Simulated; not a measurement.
Relaxation of Ti(fmdH)3 (C3H9N6Ti) with UKS r2SCAN-D4/def2-SVP.

```sh
$ dft run in.yaml --threads 4 --pin off --events-out ev --progress --plain --max-ram 6963MiB
```

```yaml
crystal:
  periodic: [false, false, false]
  atoms:
    - {symbol: Ti, position_ang: [-0.004810, 0.000300, -0.009540]}
    - {symbol: N, position_ang: [0.432810, -0.098450, 1.999110]}
    - {symbol: C, position_ang: [1.708110, 0.005560, 1.711110]}
    - {symbol: N, position_ang: [2.003290, 0.107810, 0.437610]}
    - {symbol: H, position_ang: [0.211050, -0.187020, 2.987890]}
    - {symbol: H, position_ang: [2.488620, 0.007590, 2.496860]}
    - {symbol: H, position_ang: [2.992970, 0.197350, 0.221230]}
    - {symbol: N, position_ang: [-2.011880, 0.442990, 0.096350]}
    - {symbol: C, position_ang: [-1.719880, 1.718630, 0.012420]}
    - {symbol: N, position_ang: [-0.446740, 2.010860, -0.101010]}
    - {symbol: H, position_ang: [-3.000090, 0.221020, 0.188940]}
    - {symbol: H, position_ang: [-2.502190, 2.502270, 0.036710]}
    - {symbol: H, position_ang: [-0.226990, 3.001410, -0.168680]}
    - {symbol: N, position_ang: [-0.089680, -2.011780, -0.444480]}
    - {symbol: C, position_ang: [0.014270, -1.724000, -1.719610]}
    - {symbol: N, position_ang: [0.095960, -0.449760, -2.017720]}
    - {symbol: H, position_ang: [-0.152760, -3.001490, -0.219550]}
    - {symbol: H, position_ang: [0.031160, -2.510520, -2.499340]}
    - {symbol: H, position_ang: [0.176790, -0.232750, -3.008280]}
basis:
  gaussian: {orbitals: def2-SVP}
magnetization: {spin_polarized: true, initial_magnetization: 1}
hamiltonian: {xc: r2scan, dispersion: d4}
scf: {lower_state_search: "off"}
output: {orbitals: {seedname: orbitals}}
relax: {f_tol: 0.03, max_steps: 70}
```

It took 81 s on 4 threads of Arm Neoverse V2 on a shared host.

Positions (Å) and forces (eV/Å) at steps 1, 2, 3, 4, 5, 6, 7, 9 of 9:

```xyz
19
step=1 energy=-35296.6723 eV
Ti   -0.005    0.000   -0.010   -0.030    0.000   -0.054
N     0.433   -0.098    1.999   -0.655   -0.099    0.760
C     1.708    0.006    1.711    0.979    0.002    1.020
N     2.003    0.108    0.438    0.735    0.091   -0.684
H     0.211   -0.187    2.988   -0.060    0.004   -0.233
H     2.489    0.008    2.497    0.066    0.002    0.064
H     2.993    0.197    0.221   -0.225   -0.001   -0.064
N    -2.012    0.443    0.096   -0.897   -0.811    0.192
C    -1.720    1.719    0.012   -0.362    1.043   -0.116
N    -0.447    2.011   -0.101    0.293    1.103   -0.224
H    -3.000    0.221    0.189    0.199   -0.086   -0.034
H    -2.502    2.502    0.037   -0.108    0.107    0.073
H    -0.227    3.001   -0.169    0.057   -0.163    0.114
N    -0.090   -2.012   -0.444   -0.215   -1.098    0.299
C     0.014   -1.724   -1.720   -0.115   -1.029   -0.361
N     0.096   -0.450   -2.018    0.194    0.794   -0.903
H    -0.153   -3.001   -0.220    0.111    0.164    0.051
H     0.031   -2.511   -2.499    0.072   -0.111   -0.108
H     0.177   -0.233   -3.008   -0.037    0.087    0.207
19
step=2 energy=-35296.8690 eV
Ti   -0.022    0.000   -0.026   -0.141   -0.004   -0.152
N     0.441   -0.100    2.013   -0.070    0.013    0.160
C     1.729    0.007    1.733    0.299   -0.004    0.309
N     2.016    0.107    0.446    0.149   -0.012   -0.077
H     0.207   -0.189    2.995   -0.078   -0.007   -0.043
H     2.511    0.012    2.520    0.000    0.001   -0.003
H     2.998    0.201    0.217   -0.042    0.012   -0.078
N    -2.050    0.490    0.090   -0.162   -0.161    0.006
C    -1.752    1.779    0.018   -0.055    0.423    0.183
N    -0.472    2.063   -0.119   -0.044    0.397   -0.163
H    -3.033    0.265    0.196    0.043   -0.076   -0.009
H    -2.527    2.572    0.120    0.025   -0.057   -0.048
H    -0.235    3.051   -0.124    0.037   -0.126    0.068
N    -0.108   -2.065   -0.471   -0.161   -0.389   -0.044
C     0.020   -1.785   -1.753    0.181   -0.426   -0.057
N     0.091   -0.497   -2.056    0.009    0.161   -0.157
H    -0.110   -3.052   -0.230    0.067    0.122    0.035
H     0.114   -2.581   -2.527   -0.047    0.055    0.026
H     0.183   -0.276   -3.041   -0.011    0.078    0.046
19
step=3 energy=-35296.8926 eV
Ti   -0.055   -0.002   -0.059   -0.198   -0.001   -0.203
N     0.428   -0.084    2.002    0.198    0.042   -0.081
C     1.725    0.006    1.729   -0.132    0.018   -0.128
N     2.002    0.091    0.433   -0.080   -0.054    0.197
H     0.177   -0.166    2.979   -0.055   -0.009    0.034
H     2.508    0.013    2.516   -0.022   -0.004   -0.024
H     2.980    0.182    0.186    0.032    0.006   -0.056
N    -2.082    0.539    0.077    0.179    0.292    0.181
C    -1.768    1.838    0.092    0.183   -0.139   -0.578
N    -0.494    2.106   -0.148   -0.302    0.159    0.223
H    -3.060    0.310    0.210   -0.020   -0.058    0.052
H    -2.535    2.636    0.235    0.120   -0.127    0.149
H    -0.229    3.086   -0.069    0.019   -0.187    0.050
N    -0.137   -2.110   -0.493    0.218   -0.147   -0.301
C     0.093   -1.845   -1.771   -0.572    0.132    0.186
N     0.079   -0.547   -2.088    0.178   -0.283    0.184
H    -0.057   -3.089   -0.227    0.050    0.176    0.020
H     0.228   -2.644   -2.536    0.150    0.125    0.118
H     0.197   -0.321   -3.068    0.052    0.060   -0.022
19
step=4 energy=-35296.9174 eV
Ti   -0.077   -0.002   -0.080   -0.047   -0.003   -0.049
N     0.410   -0.072    1.983    0.191    0.024   -0.063
C     1.707    0.007    1.712   -0.160   -0.008   -0.163
N     1.983    0.078    0.414   -0.063   -0.018    0.195
H     0.154   -0.149    2.960   -0.038   -0.001    0.018
H     2.490    0.014    2.498   -0.012    0.001   -0.013
H     2.961    0.164    0.162    0.016    0.001   -0.038
N    -2.091    0.557    0.091    0.085    0.253   -0.077
C    -1.775    1.856    0.075    0.276   -0.147    0.150
N    -0.496    2.116   -0.139   -0.301    0.084   -0.011
H    -3.065    0.328    0.248   -0.007   -0.031   -0.006
H    -2.527    2.653    0.281    0.085   -0.120   -0.048
H    -0.218    3.088   -0.020   -0.004   -0.156   -0.031
N    -0.129   -2.121   -0.496   -0.016   -0.075   -0.301
C     0.077   -1.862   -1.777    0.153    0.138    0.275
N     0.093   -0.565   -2.095   -0.080   -0.243    0.089
H    -0.009   -3.092   -0.216   -0.029    0.148   -0.002
H     0.275   -2.662   -2.529   -0.047    0.120    0.085
H     0.236   -0.338   -3.073   -0.005    0.033   -0.009
19
step=5 energy=-35296.9390 eV
Ti   -0.118   -0.002   -0.119   -0.023    0.003   -0.021
N     0.372   -0.044    1.944    0.020   -0.014    0.170
C     1.669    0.006    1.672   -0.071   -0.001   -0.074
N     1.943    0.050    0.376    0.175    0.015    0.020
H     0.112   -0.101    2.925    0.016    0.009   -0.122
H     2.451    0.011    2.456    0.018    0.001    0.019
H     2.924    0.115    0.117   -0.123   -0.011    0.016
N    -2.107    0.568    0.079   -0.115    0.090   -0.002
C    -1.761    1.856    0.121   -0.063    0.062    0.054
N    -0.505    2.113   -0.188   -0.100    0.023    0.017
H    -3.070    0.347    0.316    0.098    0.002   -0.007
H    -2.480    2.648    0.442    0.137   -0.130   -0.060
H    -0.196    3.064   -0.019    0.019    0.000    0.011
N    -0.179   -2.117   -0.504    0.019   -0.020   -0.106
C     0.124   -1.862   -1.761    0.053   -0.068   -0.062
N     0.080   -0.574   -2.109   -0.005   -0.093   -0.117
H    -0.007   -3.068   -0.193    0.011   -0.002    0.019
H     0.440   -2.656   -2.481   -0.061    0.138    0.144
H     0.306   -0.354   -3.074   -0.004   -0.002    0.101
19
step=6 energy=-35296.9439 eV
Ti   -0.143   -0.001   -0.145   -0.029   -0.001   -0.030
N     0.352   -0.043    1.922   -0.070   -0.006    0.042
C     1.646    0.006    1.648    0.031   -0.001    0.030
N     1.922    0.048    0.355    0.043    0.008   -0.072
H     0.088   -0.106    2.898    0.006    0.007    0.002
H     2.430    0.012    2.433   -0.002   -0.001   -0.002
H     2.898    0.116    0.091    0.003   -0.005    0.007
N    -2.123    0.597    0.065   -0.008   -0.110   -0.011
C    -1.758    1.875    0.144   -0.066    0.067    0.030
N    -0.513    2.132   -0.195    0.102   -0.141   -0.040
H    -3.071    0.370    0.345    0.006    0.026   -0.001
H    -2.451    2.658    0.516   -0.025    0.035    0.025
H    -0.179    3.066    0.013   -0.006    0.040    0.011
N    -0.188   -2.135   -0.510   -0.040    0.137    0.102
C     0.147   -1.880   -1.756    0.028   -0.066   -0.067
N     0.066   -0.603   -2.124   -0.014    0.114   -0.003
H     0.023   -3.068   -0.175    0.011   -0.040   -0.005
H     0.516   -2.665   -2.449    0.026   -0.036   -0.024
H     0.338   -0.378   -3.075    0.002   -0.027    0.005
19
step=7 energy=-35296.9434 eV rejected
Ti   -0.153   -0.002   -0.153    0.008    0.009    0.004
N     0.346   -0.030    1.917    0.024   -0.014   -0.033
C     1.641    0.006    1.642   -0.033   -0.001   -0.024
N     1.916    0.038    0.347   -0.033    0.011    0.019
H     0.081   -0.067    2.894   -0.001   -0.007    0.020
H     2.425    0.007    2.427    0.000    0.006   -0.001
H     2.893    0.082    0.083    0.021   -0.002   -0.003
N    -2.138    0.586    0.084   -0.014    0.039    0.010
C    -1.765    1.864    0.158    0.154   -0.024   -0.050
N    -0.522    2.110   -0.210   -0.118    0.073    0.016
H    -3.076    0.372    0.406    0.002   -0.027   -0.012
H    -2.442    2.652    0.551   -0.007    0.012    0.001
H    -0.186    3.049   -0.025    0.007   -0.002    0.024
N    -0.203   -2.115   -0.519    0.016   -0.072   -0.113
C     0.161   -1.869   -1.764   -0.051    0.026    0.153
N     0.084   -0.592   -2.137    0.010   -0.046   -0.017
H    -0.015   -3.054   -0.183    0.023    0.004    0.005
H     0.552   -2.657   -2.441    0.003   -0.012   -0.007
H     0.401   -0.378   -3.076   -0.013    0.027    0.006
19
step=9 energy=-35296.9466 eV
Ti   -0.161   -0.001   -0.161    0.001    0.002    0.000
N     0.338   -0.038    1.908   -0.006   -0.005   -0.005
C     1.632    0.004    1.633    0.002    0.005    0.004
N     1.908    0.043    0.338   -0.006    0.002   -0.008
H     0.075   -0.089    2.886    0.005    0.000    0.004
H     2.416    0.008    2.417    0.000   -0.001    0.000
H     2.885    0.099    0.076    0.004   -0.002    0.005
N    -2.139    0.601    0.063   -0.009    0.006    0.008
C    -1.758    1.875    0.160   -0.002   -0.005    0.002
N    -0.516    2.122   -0.204    0.000    0.011   -0.004
H    -3.079    0.383    0.374    0.005    0.003   -0.006
H    -2.430    2.659    0.570    0.008   -0.007   -0.005
H    -0.170    3.051    0.016   -0.003   -0.008    0.004
N    -0.198   -2.125   -0.512   -0.003   -0.012    0.001
C     0.164   -1.880   -1.755    0.001    0.005   -0.003
N     0.063   -0.607   -2.138    0.008   -0.007   -0.011
H     0.025   -3.053   -0.164    0.004    0.008   -0.003
H     0.574   -2.664   -2.426   -0.005    0.009    0.009
H     0.370   -0.389   -3.080   -0.005   -0.003    0.007
```

The relaxation made no stability test and no search for a lower SCF solution. No other spin state of charge 0 was run.
